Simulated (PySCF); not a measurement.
Job file and geometry (Å, from GFN2-xTB) of an NMR shielding run on SMILES CC(=O)CC1=C[CH2][Ge@@H]([F])[CH2]1, C₇H₁₁FGeO, GIAO PBE0/pcSseg-1 NMR shielding, non-relativistic, gas phase (PySCF); density fitting, a coarse starting grid and PySCF grid level 2 are the driver's defaults:

```
$ OMP_NUM_THREADS=1 python probes_run.py task.json out

{"job": {"kind": "nmr", "xc": "PBE0", "basis": "pcSseg-1"}, "charge": 0, "multiplicity": 1}
C     -2.006580     1.130514    -0.890217
C     -1.988603    -0.355493    -1.115033
O     -2.972359    -1.046395    -1.056321
C     -0.612039    -0.934371    -1.420926
C      0.372144    -0.573303    -0.348832
C      1.436114     0.197683    -0.554222
C      2.352008     0.573734     0.572557
Ge     1.258432     0.042581     2.152606
F      0.308695     1.467911     2.608804
C      0.080852    -1.103201     1.030248
H     -1.397473     1.375376    -0.020629
H     -1.578779     1.642360    -1.749205
H     -3.024876     1.472888    -0.725668
H     -0.279853    -0.539411    -2.383221
H     -0.709682    -2.020139    -1.499419
H      1.664802     0.584863    -1.537259
H      3.285643     0.013127     0.522363
H      2.604055     1.633328     0.536090
H      1.813344    -0.353197     3.510583
H      0.366995    -2.152751     1.103077
H     -0.981758    -1.039159     1.264152
```

**Question.** What does the program print?

**Answer.** 
```
coarse grid: 81352 points
cycle   1  E = -2524.1842488454  dE =  6.610e-01  |g| = 1.327e+00  |ddm| = 4.313e+00
cycle   2  E = -2523.6800021897  dE =  5.042e-01  |g| = 2.138e+00  |ddm| = 2.726e+00
cycle   3  E = -2524.4048541337  dE = -7.249e-01  |g| = 3.705e-01  |ddm| = 2.116e+00
cycle   4  E = -2524.4281936655  dE = -2.334e-02  |g| = 1.159e-01  |ddm| = 3.513e-01
cycle   5  E = -2524.4302022085  dE = -2.009e-03  |g| = 4.399e-02  |ddm| = 1.176e-01
cycle   6  E = -2524.4305203732  dE = -3.182e-04  |g| = 7.981e-03  |ddm| = 3.432e-02
cycle   7  E = -2524.4305315470  dE = -1.117e-05  |g| = 2.922e-03  |ddm| = 9.057e-03
cycle   8  E = -2524.4305335011  dE = -1.954e-06  |g| = 8.191e-04  |ddm| = 3.537e-03
final grid: 173400 points
cycle   9  E = -2524.4306287336  dE =  2.233e-07  |g| = 1.524e-03  |ddm| = 3.880e-03
cycle  10  E = -2524.4306271825  dE =  1.551e-06  |g| = 2.998e-03  |ddm| = 3.865e-03
cycle  11  E = -2524.4306292744  dE = -2.092e-06  |g| = 1.755e-04  |ddm| = 2.583e-03
cycle  12  E = -2524.4306292795  dE = -5.059e-09  |g| = 3.829e-05  |ddm| = 1.529e-04
cycle  13  E = -2524.4306292797  dE = -2.660e-10  |g| = 1.151e-05  |ddm| = 4.396e-05
converged SCF energy = -2524.4306292797

GIAO shielding tensors (ppm)
atom      isotropic    diamagn.    paramagn.     s11        s22        s33       span
  0 C      156.875     253.195     -96.319    136.802    146.185    187.639     50.838
  1 C      -25.338     251.307    -276.644   -110.515    -65.941    100.442    210.957
  2 O     -369.068     396.479    -765.547   -977.076   -439.288    309.160   1286.236
  3 C      129.847     248.576    -118.729    105.804    130.960    152.777     46.973
  4 C       39.121     265.384    -226.263    -71.005     45.126    143.241    214.246
  5 C       50.866     255.535    -204.669    -47.317     67.512    132.404    179.722
  6 C      159.637     255.261     -95.624    150.694    154.243    173.974     23.281
  7 Ge    1193.874    2753.919   -1560.046   1121.699   1212.273   1247.649    125.950
  8 F      402.940     478.699     -75.760    376.465    393.081    439.273     62.807
  9 C      160.622     251.940     -91.318    151.613    155.239    175.014     23.401
 10 H       29.156      33.070      -3.914     23.553     29.828     34.088     10.536
 11 H       29.684      30.790      -1.106     26.080     29.518     33.454      7.374
 12 H       29.939      28.903       1.036     26.808     27.513     35.495      8.686
 13 H       28.342      32.165      -3.822     26.125     27.028     31.874      5.748
 14 H       28.682      31.241      -2.559     25.850     27.290     32.905      7.055
 15 H       25.393      34.627      -9.233     22.664     25.699     27.817      5.153
 16 H       29.698      29.252       0.446     24.942     26.673     37.479     12.537
 17 H       29.517      30.024      -0.508     24.999     26.953     36.598     11.599
 18 H       25.121      26.745      -1.624     18.353     20.053     36.957     18.603
 19 H       30.049      30.335      -0.286     25.088     27.377     37.680     12.592
 20 H       30.006      32.256      -2.250     25.243     29.311     35.463     10.220
```

Relativistic effects, spin–orbit coupling among them, are left out; they matter for Ge and for the light atoms bonded to it.

Size and cost of the density-fitted run: 249 basis functions, 95 s wall time on 1 thread of an Arm Neoverse V1, shared host; peak memory 1.1 GiB.
